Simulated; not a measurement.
Isolated molecules relaxed with PBE0-D4/def2-TZVP; ΔE leaves out vibrations. CBS: MP2 limit from def2 TZ/QZ plus the TZ coupled-cluster correction, frozen cores. This one scheme is used for every species. DFT in def2-TZVPP. Each species was taken in one conformer, which may not be the lowest.

Reaction (cleavage of the Al–B bond): `[BH2][AlH][O]C` + NH₃ → `C[O][AlH][NH2]` + BH₃

CCSD(T)/CBS gives -1.26 eV.

Problem. Another level gave -1.24 eV. Which?
A. BLYP-D4/def2-TZVPP
B. LDA (SPW92)/def2-TZVPP
C. ωB97M-V/def2-TZVPP
D. BHLYP-D4/def2-TZVPP

Solution. A. BLYP-D4 -1.24, BHLYP-D4 -1.33, ωB97M-V -1.28, LDA (SPW92) -1.15 eV.

Largest T1 diagnostic among the species: 0.012.

From BLYP to BHLYP (50 % exact exchange), in def2-TZVPP and without D4, ΔE moves by −0.10 eV. Leaving LDA and LC-ωPBE aside and taking each functional with its dispersion term where it has one, the values, not all of them listed here, spread over 0.23 eV, from BHLYP-D4 to PBE-D4. LDA lies −0.05 eV from PBE without D4.

CCSD(T)/CBS has its own doubt, a few kJ/mol and more with outer-core shells, so smaller differences from it don't rank the levels.

Wall-clock times of runs on species here (4 to 10 atoms): BLYP-D4/def2-TZVPP single point (4 runs), 0.46 to 2.9 s each; PBE0-D4/def2-TZVP relaxation (4 runs), 2 to 83 s each. They ran on 2 threads of AMD EPYC 7R13 or Arm Neoverse V1 (where recorded). Some hosts were shared, and the program was a development build.
